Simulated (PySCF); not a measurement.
Isomers of C7H11NOSi.

All values: PBE0/pcSseg-1 (PySCF) at GFN2-xTB geometries, gas phase, one conformer each.

(1) Rank by the lowest IAO charge on any atom, highest value first.
A. `[N:1]#[C:2][CH2:3][C@@H:4]1[CH2:5][C@H:6]([CH:7]=[O:8])[CH2:9][SiH2:10]1` with C2–C3–C4–C5 -62°, C5–C6–C7–O8 130°, C3–C4–C5–C6 -164°, C4–C5–C6–C7 171°, C5–C6–C9–Si10 -38°, C6–C9–Si10–C4 13°
B. `[CH2:1]=[CH:2]/[C:3]([SiH2:4][CH3:5])=[C:6](/[C:7]#[N:8])[O:9][CH3:10]` with C1–C2–C3–Si4 5°, C2–C3–Si4–C5 -78°, C3–C6–O9–C10 180°
C. `[CH2:1]=[C:2]([SiH2:3][NH2:4])[C:5](=[O:6])[CH2:7][C:8]#[C:9][CH3:10]` with C1–C2–Si3–N4 -16°, C2–Si3–N4–H -52° and 173°, C1–C2–C5–O6 -149°, C2–C5–C7–C8 49°
D. `[N:1]#[C:2][C@@:3]([SiH3:4])([CH:5]=[O:6])[CH:7]1[CH2:8][CH2:9][CH2:10]1` with C2–C3–C5–O6 154°, C2–C3–C7–C8 -53°, C3–C7–C8–C9 134°, C7–C8–C9–C10 -13°, C8–C9–C10–C7 13°, C3–C7–C10–C9 -133°
E. `[CH2:1]=[C:2]1[CH2:3][C@:4]([C:5]#[N:6])([O:7][CH2:8][CH3:9])[SiH2:10]1` with C3–C4–O7–C8 -179°, C4–O7–C8–C9 172°
F. `[CH3:1]/[CH:2]=[C:3](/[C:4]#[N:5])[O:6][SiH2:7][CH:8]1[CH2:9][CH2:10]1` with C2–C3–O6–Si7 -179°, C3–O6–Si7–C8 180°, O6–Si7–C8–C9 -144°

(2) Rank by the lowest Hirshfeld charge on any atom, lowest value first.
A. `[CH2:1]=[C:2]([CH3:3])[SiH2:4][O:5]/[C:6]([C:7]#[N:8])=[CH:9]/[CH3:10]` with C1–C2–Si4–O5 -6°, C2–Si4–O5–C6 180°, Si4–O5–C6–C7 176°
B. `[CH2:1]=[C:2]1[CH2:3][C@:4]([C:5]#[N:6])([O:7][CH2:8][CH3:9])[SiH2:10]1` with C3–C4–O7–C8 -179°, C4–O7–C8–C9 172°
C. `[O:1]=[CH:2][NH:3][C:4]1=[CH:5][SiH2:6][C@H:7]2[CH2:8][C@@H:9]1[CH2:10]2` with O1–C2–N3–C4 0°, C2–N3–C4–C5 180°
D. `[CH2:1]=[C:2]([SiH2:3][NH2:4])[C:5](=[O:6])[CH2:7][C:8]#[C:9][CH3:10]` with C1–C2–Si3–N4 -16°, C2–Si3–N4–H -52° and 173°, C1–C2–C5–O6 -149°, C2–C5–C7–C8 49°

(3) Rank by the highest IAO charge on any atom, lowest value first.
A. `[CH2:1]=[C:2]1[CH2:3][C@:4]([C:5]#[N:6])([O:7][CH2:8][CH3:9])[SiH2:10]1` with C3–C4–O7–C8 -179°, C4–O7–C8–C9 172°
B. `[O:1]=[CH:2][NH:3][C:4]1=[CH:5][SiH2:6][C@H:7]2[CH2:8][C@@H:9]1[CH2:10]2` with O1–C2–N3–C4 0°, C2–N3–C4–C5 180°
C. `[N:1]#[C:2][C@@:3]([SiH3:4])([CH:5]=[O:6])[CH:7]1[CH2:8][CH2:9][CH2:10]1` with C2–C3–C5–O6 154°, C2–C3–C7–C8 -53°, C3–C7–C8–C9 134°, C7–C8–C9–C10 -13°, C8–C9–C10–C7 13°, C3–C7–C10–C9 -133°
D. `[CH2:1]=[C:2]([CH3:3])[SiH2:4][O:5]/[C:6]([C:7]#[N:8])=[CH:9]/[CH3:10]` with C1–C2–Si4–O5 -6°, C2–Si4–O5–C6 180°, Si4–O5–C6–C7 176°
E. `[N:1]#[C:2][CH2:3][C@@H:4]1[CH2:5][C@H:6]([CH:7]=[O:8])[CH2:9][SiH2:10]1` with C2–C3–C4–C5 -62°, C5–C6–C7–O8 130°, C3–C4–C5–C6 -164°, C4–C5–C6–C7 171°, C5–C6–C9–Si10 -38°, C6–C9–Si10–C4 13°
F. `[CH3:1][CH2:2][Si@H:3]1[C:4](=[O:5])[CH:6]=[C:7]1/[CH:8]=[N:9]/[CH3:10]` with C1–C2–Si3–C4 -157°, C6–C7–C8–N9 172°

Answers

(1) D (-0.385 e), E (-0.422 e), A (-0.538 e), F (-0.580 e), B (-0.713 e), C (-0.848 e).

(2) D (-0.319 e), C (-0.254 e), B (-0.226 e), A (-0.205 e).

(3) C (+0.633 e), A (+0.712 e), E (+0.736 e), B (+0.756 e), F (+0.810 e), D (+0.988 e).

All values together:

```csv
SMILES,μ (D),HOMO (eV),LUMO (eV),lowest IAO charge (e),highest IAO charge (e),lowest Hirshfeld charge (e),highest Hirshfeld charge (e)
C=C/C([SiH2]C)=C(/C#N)OC,2.49,-6.64,-1.93,-0.713 (C),+0.753 (Si),-0.211 (C),+0.337 (Si)
N#CC[C@@H]1C[C@H](C=O)C[SiH2]1,5.02,-7.48,-0.89,-0.538 (C),+0.736 (Si),-0.231 (N),+0.354 (Si)
C=C[C@@](C=O)(C[SiH3])CC#N,5.06,-7.67,-1.46,-0.539 (C),+0.587 (Si),-0.221 (N),+0.311 (Si)
C=CC[SiH2]O/C(C#N)=C\C,2.97,-7.04,-1.06,-0.579 (O),+1.002 (Si),-0.204 (N),+0.410 (Si)
CC[Si@H]1C(=O)C=C1/C=N/C,4.33,-6.45,-2.31,-0.531 (C),+0.810 (Si),-0.250 (O),+0.360 (Si)
CCC1=CC(NC=O)=C[SiH2]1,2.66,-6.22,-1.42,-0.519 (C),+0.745 (Si),-0.255 (O),+0.326 (Si)
C=C(C)[SiH2]O/C(C#N)=C/C,4.33,-7.30,-1.07,-0.573 (O),+0.988 (Si),-0.205 (N),+0.397 (Si)
C/C=C(/C#N)O[SiH2]C1CC1,3.87,-7.16,-1.02,-0.580 (O),+1.017 (Si),-0.206 (N),+0.405 (Si)
O=CNC1=C[SiH2][C@H]2C[C@@H]1C2,2.42,-6.67,-0.71,-0.521 (C),+0.756 (Si),-0.254 (O),+0.328 (Si)
C=C1C[C@](C#N)(OCC)[SiH2]1,3.47,-7.42,-1.03,-0.422 (C),+0.712 (Si),-0.226 (N),+0.344 (Si)
N#C[C@@]([SiH3])(C=O)C1CCC1,2.62,-7.91,-1.42,-0.385 (O),+0.633 (Si),-0.218 (N),+0.346 (Si)
C=C([SiH2]N)C(=O)CC#CC,3.88,-7.03,-1.63,-0.848 (N),+0.902 (Si),-0.319 (N),+0.352 (Si)
```

Conformers: `[CH2:1]=[CH:2]/[C:3]([SiH2:4][CH3:5])=[C:6](/[C:7]#[N:8])[O:9][CH3:10]` with C1–C2–C3–Si4 5°, C2–C3–Si4–C5 -78°, C3–C6–O9–C10 180°; `[N:1]#[C:2][CH2:3][C@@H:4]1[CH2:5][C@H:6]([CH:7]=[O:8])[CH2:9][SiH2:10]1` with C2–C3–C4–C5 -62°, C5–C6–C7–O8 130°, C3–C4–C5–C6 -164°, C4–C5–C6–C7 171°, C5–C6–C9–Si10 -38°, C6–C9–Si10–C4 13°; `[CH2:1]=[CH:2][C@@:3]([CH:4]=[O:5])([CH2:6][SiH3:7])[CH2:8][C:9]#[N:10]` with C1–C2–C3–C4 -90°, C2–C3–C4–O5 -97°, C2–C3–C6–Si7 67°, C2–C3–C8–C9 -174°; `[CH2:1]=[CH:2][CH2:3][SiH2:4][O:5]/[C:6]([C:7]#[N:8])=[CH:9]\[CH3:10]` with C1–C2–C3–Si4 -104°, C2–C3–Si4–O5 45°, C3–Si4–O5–C6 50°, Si4–O5–C6–C7 9°; `[CH3:1][CH2:2][Si@H:3]1[C:4](=[O:5])[CH:6]=[C:7]1/[CH:8]=[N:9]/[CH3:10]` with C1–C2–Si3–C4 -157°, C6–C7–C8–N9 172°; `[CH3:1][CH2:2][C:3]1=[CH:4][C:5]([NH:6][CH:7]=[O:8])=[CH:9][SiH2:10]1` with C1–C2–C3–C4 0°, C4–C5–N6–C7 0°, C5–N6–C7–O8 0°; `[CH2:1]=[C:2]([CH3:3])[SiH2:4][O:5]/[C:6]([C:7]#[N:8])=[CH:9]/[CH3:10]` with C1–C2–Si4–O5 -6°, C2–Si4–O5–C6 180°, Si4–O5–C6–C7 176°; `[CH3:1]/[CH:2]=[C:3](/[C:4]#[N:5])[O:6][SiH2:7][CH:8]1[CH2:9][CH2:10]1` with C2–C3–O6–Si7 -179°, C3–O6–Si7–C8 180°, O6–Si7–C8–C9 -144°; `[O:1]=[CH:2][NH:3][C:4]1=[CH:5][SiH2:6][C@H:7]2[CH2:8][C@@H:9]1[CH2:10]2` with O1–C2–N3–C4 0°, C2–N3–C4–C5 180°; `[CH2:1]=[C:2]1[CH2:3][C@:4]([C:5]#[N:6])([O:7][CH2:8][CH3:9])[SiH2:10]1` with C3–C4–O7–C8 -179°, C4–O7–C8–C9 172°; `[N:1]#[C:2][C@@:3]([SiH3:4])([CH:5]=[O:6])[CH:7]1[CH2:8][CH2:9][CH2:10]1` with C2–C3–C5–O6 154°, C2–C3–C7–C8 -53°, C3–C7–C8–C9 134°, C7–C8–C9–C10 -13°, C8–C9–C10–C7 13°, C3–C7–C10–C9 -133°; `[CH2:1]=[C:2]([SiH2:3][NH2:4])[C:5](=[O:6])[CH2:7][C:8]#[C:9][CH3:10]` with C1–C2–Si3–N4 -16°, C2–Si3–N4–H -52° and 173°, C1–C2–C5–O6 -149°, C2–C5–C7–C8 49°.

Cost: 12 timed runs behind this (PBE0/pcSseg-1 NMR shielding; inputs of 21 atoms) took 53 s to 2.4 min of wall time each (median 1.8 min), on one thread of various Arm Neoverse and Intel Xeon processors. The hosts were shared with other jobs.
